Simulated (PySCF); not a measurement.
# [Th(H2O)7]4+ at several levels of theory

Computed with PySCF 2.14.0 (density fitting, no spin-orbit coupling) at the geometry relaxed with r2SCAN:

```xyz
22
[Th(H2O)7]4+ (singlet)
Th   -0.0007    0.0000    0.0000
O    -0.0027    0.0000    2.4475
H     0.7650    0.0000    3.0707
H    -0.7722    0.0000    3.0685
O    -0.0027    0.0000   -2.4475
H     0.7650    0.0000   -3.0707
H    -0.7722    0.0000   -3.0685
O     2.4937    0.0000    0.0000
H     3.1130    0.0000    0.7654
H     3.1130    0.0000   -0.7654
O     0.7663    2.3569    0.0000
H     0.9430    2.9442    0.7703
H     0.9430    2.9442   -0.7703
O    -2.0108    1.4675    0.0000
H    -2.4956    1.8491    0.7673
H    -2.4956    1.8491   -0.7673
O    -2.0108   -1.4675    0.0000
H    -2.4956   -1.8491    0.7673
H    -2.4956   -1.8491   -0.7673
O     0.7663   -2.3569    0.0000
H     0.9430   -2.9442    0.7703
H     0.9430   -2.9442   -0.7703
```

```
    level                                                     basis    state  HOMO (eV)  gap (eV)  charge on Th1 (e)  population of f-type functions on Th1 (core shells left out)  dipole about the centre of mass (D)  largest force component (eV/Å)
   r2SCAN  Th Stuttgart RSC 1997 with ECP60, O def2-SVP, H def2-SVP  singlet     -24.22      4.28               1.44                                                          0.87                                 0.01                            0.05
CAM-B3LYP                                                  the same  singlet     -27.13      9.89               1.34                                                          0.86                                 0.01                            0.02
```

Charges are Mulliken's, which hang on the basis. The relaxation used the grid (50, 194), these runs (75, 302) or, all-electron (x2c bases, spin-free X2C Hamiltonian), (99, 590).

Question: What does BP86 with Th Stuttgart RSC 1997 with ECP60, O def2-SVP, H def2-SVP give here?

Answer: state singlet, HOMO (eV) -23.87, gap (eV) 3.61, charge on Th1 (e) 1.16, population of f-type functions on Th1 (core shells left out) 0.97, dipole about the centre of mass (D) 0.01, largest force component (eV/Å) 0.45. Time: 25 s on 4 threads of Arm Neoverse V2, with other jobs on the host, from an already converged density.

In the first row's basis the gap widens with exact exchange: 3.6 to 4.3 eV for BP86, r2SCAN (none); 9.9 eV for CAM-B3LYP (rising or full at long range).

No frequency check is given that shows the relaxed geometry to be a minimum. No other spin state of this charge was computed.
